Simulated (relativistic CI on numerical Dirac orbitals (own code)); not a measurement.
## Sensitivity of the levels of Og⁷⁸⁺ to α and to the nuclear radius

Method of calculation: Dirac-Coulomb-Breit CI, separate exchange-only KLI orbitals for each configuration, derivatives by finite differences, unscaled Slater integrals, QED left out (own radial code, finite nucleus).

Configurations in the expansion (outside the closed core [Ar] 3d10 4s2): 4p⁶4d⁴, 4p⁶4d³4f, 4p⁶4d²4f², 4p⁵4d⁵, 4p⁶4d²5s². Levels of other configurations are missing.

With x = (α/α₀)² − 1 an excitation energy changes as ω = ω₀ + qx; K = 2q/ω₀ is the relative enhancement. Terms are leading LS components, so labels can repeat. The field-shift factor is F = δν/δ⟨r²⟩ for the transition from the lowest level.

Lowest level 4p⁶4d⁴ ³P0.

```tsv
Level	ω₀ (cm⁻¹)	q (cm⁻¹)	K	F (GHz/fm²)
4p⁶4d⁴ ⁵D1	1594403	1.743e+06	2.19	801
4p⁶4d⁴ ¹G4	1673279	1.735e+06	2.07	808
4p⁶4d⁴ ¹D2	1700281	1.744e+06	2.05	814
4p⁶4d⁴ ³F3	1717758	1.742e+06	2.03	815
4p⁶4d⁴ ⁵D2	3237825	3.484e+06	2.15	1610
4p⁶4d⁴ ⁵D0	3244595	3.489e+06	2.15	1610
4p⁶4d⁴ ³H4	3267125	3.483e+06	2.13	1610
4p⁶4d⁴ ⁵D3	3278520	3.487e+06	2.13	1610
4p⁶4d⁴ ³H5	3300678	3.477e+06	2.11	1610
4p⁶4d⁴ ¹I6	3322247	3.472e+06	2.09	1610
4p⁶4d⁴ ³D1	3337363	3.489e+06	2.09	1620
4p⁶4d⁴ ³F3	3347040	3.48e+06	2.08	1620
4p⁶4d⁴ ³G4	3360246	3.48e+06	2.07	1620
```

At this charge energies of transitions that change n are usually good to better than 1 %, and those within a shell (Δn = 0) to a few per cent.
